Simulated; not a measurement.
Input (wB97X-V/def2-TZVP):

Input:
```yaml
crystal:
  periodic: [false, false, false]
  atoms:
    - {symbol: C, position_ang: [1.08331416, -0.36964599, 0.01428232]}
    - {symbol: C, position_ang: [-0.11449762, 0.29184644, -0.57145929]}
    - {symbol: O, position_ang: [-1.13643185, 0.27846473, 0.23147453]}
    - {symbol: H, position_ang: [1.39523303, -1.17287007, -0.65956252]}
    - {symbol: H, position_ang: [1.90627708, 0.35094910, 0.01626492]}
    - {symbol: H, position_ang: [0.93967941, -0.77368304, 1.03389627]}
    - {symbol: H, position_ang: [-0.96263393, -0.16531657, 1.10066690]}
basis:
  gaussian:
    orbitals: def2-TZVP
hamiltonian:
  xc: {name: wB97X-V}
relax: {f_tol: 0.003, max_steps: 100}
```

End of the output:

```
reference -4183.87376341 eV, -153.7545248739 hartree; 12, 12 occupied and 105, 105 virtual orbitals, 687 factors
relax step   5: F+E_penalty+E_count = -4183.87376494 eV  Δ(F+E_penalty+E_count) = -3.462e-6 eV  max|allowed force component| = 4.388e-3 eV/Å  Δτ_max = 0.0002 Å  (36 SCF iters, accepted)
these checks for a lower state are left out or cut short: starts, cluster_reference, orbital_swaps, neighbouring_geometries, increment
integrals: 0.04 GiB planned
687 factors; their error is unknown
integrals: 0.07 GiB planned
204 factors; integrals over basis functions are off by at most 9.0e-7 eV
mean field: 0.44 GiB planned
mean field -4183.87376560 eV, -153.7545249543 hartree, gradient 8.2e-6 eV, S^2 0.000000; 0 other end points of the search recorded, 0 dependent functions left out
the calculation of the forces begins
reference -4183.87376408 eV, -153.7545248983 hartree; 12, 12 occupied and 105, 105 virtual orbitals, 687 factors
relax step   6: F+E_penalty+E_count = -4183.87376560 eV  Δ(F+E_penalty+E_count) = -6.637e-7 eV  max|allowed force component| = 2.722e-4 eV/Å  Δτ_max = 0.0003 Å  (36 SCF iters, accepted)
integrals: 0.04 GiB planned
687 factors; their error is unknown
integrals: 0.07 GiB planned
204 factors; integrals over basis functions are off by at most 9.0e-7 eV
mean field: 0.44 GiB planned
mean field evaluation 64: about -4183.8738 eV, gradient 9.5e-3 eV
mean field -4183.87376560 eV, -153.7545249543 hartree, gradient 8.2e-6 eV, S^2 0.000000; 1 other end points of the search recorded, 0 dependent functions left out
the calculation of the forces begins
reference -4183.87376408 eV, -153.7545248983 hartree; 12, 12 occupied and 105, 105 virtual orbitals, 687 factors
Total energy: -4183.87376408 eV, -153.7545248983 hartree
Atom 0 at     1.081590    -0.370809     0.018207 Å, force    -0.000207    -0.000051     0.000272 eV/Å
Atom 1 at    -0.118268     0.295562    -0.576986 Å, force    -0.000079     0.000009     0.000038 eV/Å
Atom 2 at    -1.138806     0.277610     0.235198 Å, force     0.000101     0.000007    -0.000093 eV/Å
Atom 3 at     1.391201    -1.174395    -0.658382 Å, force     0.000003    -0.000004     0.000008 eV/Å
Atom 4 at     1.903451     0.353019     0.019040 Å, force     0.000003    -0.000004     0.000007 eV/Å
Atom 5 at     0.939335    -0.775208     1.037595 Å, force     0.000166     0.000037    -0.000208 eV/Å
Atom 6 at    -0.947562    -0.166035     1.090891 Å, force     0.000013     0.000007    -0.000024 eV/Å
Dipole moment:     0.261383    -0.334207     0.555901 e Å
```
